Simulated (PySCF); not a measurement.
Electrostatic solvation of a mixed set.

Level: CAM-B3LYP/def2-SVPD in PySCF, non-relativistic, each on one gas-phase PBE0-D3(BJ)/def2-SVP geometry that isn't relaxed in the solvent. The solvent is an IEF-PCM continuum (cavity from Bondi-type radii × 1.2). Specific hydrogen bonds and non-electrostatic terms are outside this model.

Question: Order them by E(solvent) − E(gas) in acetonitrile (ε = 35.69), most negative first (kcal/mol).
A. `C#CC1=CN=CS1`
B. `[CH3:1][C:2]#[C:3][P:4]([CH3:5])[CH:6]([CH3:7])[CH3:8]` with C3–P4–C6–C7 171°
C. `[SiH3:1][O:2][C@H:3]1[CH2:4][O:5][CH2:6][CH2:7][SiH2:8]1` with Si1–O2–C3–C4 152°, O2–C3–C4–O5 -178°, C3–C4–O5–C6 -75°, C4–O5–C6–C7 73°, O5–C6–C7–Si8 -55°

Answer: A (-5.3), B (-4.1), C (-3.9).

| SMILES | charge | ΔE (kcal/mol) | polarisation term (kcal/mol) | HOMO shift (eV) | dipole gas (D) | dipole solvent (D) | atoms | lowest singlet, gas (eV) | lowest singlet, solvent (eV) |
| --- | --- | --- | --- | --- | --- | --- | --- | --- | --- |
| C#Cc1cncs1 | 0 | -5.3 | -6.1 | +0.02 | 1.37 | 1.89 | 10 | 4.94 | 4.89 |
| CC#CP(C)C(C)C | 0 | -4.1 | -4.9 | -0.18 | 1.58 | 2.25 | 21 | 5.27 | 5.36 |
| [SiH3]O[C@H]1COCC[SiH2]1 | 0 | -3.9 | -4.4 | +0.06 | 1.22 | 1.68 | 20 | 6.40 | 6.42 |

The polarisation term is half the interaction of the solute with the induced surface charges. Singlets are vertical TDDFT energies (frozen core, non-equilibrium response), the lowest in each medium.

Cost: 6 timed runs behind this (TDDFT CAM-B3LYP/def2-SVPD; inputs of 10 to 21 atoms) took 39 s to 9.9 min of wall time each (median 97 s), on one thread of AMD EPYC 7R13 or Arm Neoverse N1 (where recorded). Some hosts were shared with other jobs, which can slow a run.
